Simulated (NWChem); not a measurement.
```
            SMILES  formula       geometry optimised at
-  ---------------  -------  --------------------------
A  [NH2][SnH2][Br]  SnNH4Br               PBE0/def2-SVP
B  [CH3][Be][SiH3]  CH6BeSi  B3LYP/6-31G* (spherical d)
C     [Cl][Cd][Br]   CdBrCl               PBE0/def2-SVP
D   [OH][GaH][NH2]   GaNH4O               PBE0/def2-SVP
```

### Question
Rank by dipole moment, lowest first, as NWChem gives it at Hartree-Fock/def2-TZVP; def2 core potentials past Kr. Flexible species stand in one conformer each, which need not be the lowest.

### Answer
C (0.30 D), B (1.18 D), A (1.71 D), D (2.46 D)
